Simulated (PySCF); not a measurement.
[Ac(H2CO)]3+ at several levels of theory

Computed with PySCF 2.14.0 (density fitting, no spin-orbit coupling) at the geometry relaxed with PBE0:

```xyz
5
[Ac(H2CO)]3+ (singlet)
Ac    0.0000    0.0000   -0.1283
O     0.0000    0.0000    2.1587
C     0.0000    0.0000    3.4182
H     0.9659    0.0000    3.9662
H    -0.9659    0.0000    3.9662
```

| level | basis | state | HOMO (eV) | gap (eV) | charge on Ac1 (e) | population of f-type functions on Ac1 (core shells left out) | dipole about the centre of mass (D) | largest force component (eV/Å) |
| --- | --- | --- | --- | --- | --- | --- | --- | --- |
| PBE0 | Ac Stuttgart RSC 1997 with ECP60, O def2-SVP, C def2-SVP, H def2-SVP | singlet | -23.96 | 6.37 | 2.53 | 0.12 | 5.27 | 0.01 |
| PBE0 | Ac Stuttgart RSC 1997 with ECP60, O def2-TZVP, C def2-TZVP, H def2-TZVP | singlet | -23.91 | 6.35 | 2.54 | 0.12 | 5.32 | 0.30 |

Charges are Mulliken's, which hang on the basis. The relaxation used the grid (50, 194), these runs (75, 302) or, all-electron (x2c bases, spin-free X2C Hamiltonian), (99, 590).

Q: A further run in the first row's basis gives HOMO (eV) -22.61, gap (eV) 4.36, charge on Ac1 (e) 2.55, population of f-type functions on Ac1 (core shells left out) 0.12, dipole about the centre of mass (D) 5.20, largest force component (eV/Å) 0.44. Which level was it?
A. M06-L
B. B3LYP

A: A. The others give HOMO -23.74 eV (B3LYP).

In the first row's basis the gap widens with exact exchange: 4.4 eV for M06-L (none); 5.9 to 6.4 eV for B3LYP, PBE0 (a fixed share).

Run times: 4 timed runs behind this (inputs of 5 atoms) took 6.7 to 19 s of wall time each, on 2 threads of Arm Neoverse V1. The hosts were shared, so the times are rough.
